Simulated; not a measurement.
The einsteinium ion Es2+, configuration [Rn] 5f11. Calculated with a radial shooting solver on a logarithmic mesh with Libxc functionals: scalar-relativistic Kohn-Sham, Slater X-alpha with alpha = 0.637, spin-unpolarised, spherical densities, finite nucleus; Fermi nuclear charge, rms radius 5.85 fm (estimated from 0.836 A^(1/3) + 0.57 fm).

Normalised radial functions P(r) = r R(r), r in bohr:

```
   r/bohr * 5p, o 6s, + 6p (the largest magnitude, 1.46, reaches the edge; | marks zero, & curves that meet)
0.0005861                             &o
  0.00091                             & o
 0.001413                             & o
 0.002194                             & o
 0.003406                             +* o
 0.005289                             |+*o
 0.008213                             |+o*
  0.01275                             o +  *
   0.0198                           o |  +    *
  0.03074                         o   |  +    *
  0.04774                           o |+ *
  0.07412                     *    +  |   o
   0.1151                   *     +   |   o
   0.1787                        o    |  +   *
   0.2775                         o   |    +         *
   0.4308                *      +     |         o
   0.6689  *                     +    |o
    1.039          o       *          |           +
    1.613               o            *|               +
    2.504                          o  *       +
    3.888                             &+
```

5p: eigenvalue -283.90 eV, 3 radial nodes at r = 0.0541, 0.155, 0.362 bohr, <r> = 0.655 bohr, 90 % of the charge inside 0.931 bohr. 6s: eigenvalue -70.746 eV, 5 radial nodes at r = 0.0134, 0.0562, 0.145, 0.316, 0.675 bohr, <r> = 1.28 bohr, 90 % of the charge inside 1.82 bohr. 6p: eigenvalue -37.405 eV, 4 radial nodes at r = 0.0539, 0.153, 0.348, 0.775 bohr, <r> = 1.63 bohr, 90 % of the charge inside 2.37 bohr.

Run time: the calculation behind this took 0.14 s of wall time on one thread (processor not recorded).
